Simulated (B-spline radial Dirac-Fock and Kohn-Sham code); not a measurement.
## Auger decay of the N6 hole in Fr⁴⁺

System: francium as Fr⁴⁺ in the configuration [Xe] 4f14 5d10 6s2 6p3.

Input file task.json (cfg lists n, l and occupation; rrms is the nuclear radius in fm):

```json
{"items": [{
  "Z": 87,
  "q": 4,
  "cfg": [[1, 0, 2], [2, 0, 2], [2, 1, 6], [3, 0, 2], [3, 1, 6], [3, 2, 10], [4, 0, 2], [4, 1, 6], [4, 2, 10], [4, 3, 14], [5, 0, 2], [5, 1, 6], [5, 2, 10], [6, 0, 2], [6, 1, 3]],
  "A": 223,
  "rrms": 5.6951,
  "do": ["binding", "quiet", "decay"],
  "holes": ["K", "L1", "L2", "L3", "M1", "M2", "M3", "M4", "M5", "N1", "N2", "N3", "N4", "N5", "N6", "N7"]
}]}
```

Run with: `python xray_run.py task.json out`

Method: independent-particle rates on relativistic LDA orbitals of the hole state (multipoles up to L = 3, Coulomb Auger matrix elements, transition energies from Dirac-Fock). Computed with a radial atomic solver. Kinetic energies are configuration averages from the vacuum level; the two-hole energies are estimated from single-hole states.

| transition | kinetic energy (eV) | width (meV) | share (%) |
| --- | --- | --- | --- |
| N6-O2P3 | – | 2.66 | 3.4 |
| N6-O3P1 | 28.07 | 2.82 | 3.6 |
| N6-O3P2 | 44.34 | 1.42 | 1.8 |
| N6-O4O4 | 70.27 | 21.9 | 28.0 |
| N6-O4O5 | 75.22 | 31.5 | 40.3 |
| N6-O5O5 | 80.58 | 3.46 | 4.4 |
| N6-O4P1 | 112.6 | 1.99 | 2.5 |
| N6-O4P2 | 128.9 | 3.16 | 4.0 |
| N6-O5P2 | 133.9 | 2.44 | 3.1 |
| N6-O4P3 | 135.4 | 2.46 | 3.1 |

A dash stands for an energy that rests on an unreliable hole state.

The listed channels hold 94 % of the non-radiative rate. Summed by principal shells, of 0.0782 eV in all: NOO 72.7 %, NOP 26.8 %, NPP 0.5 %.
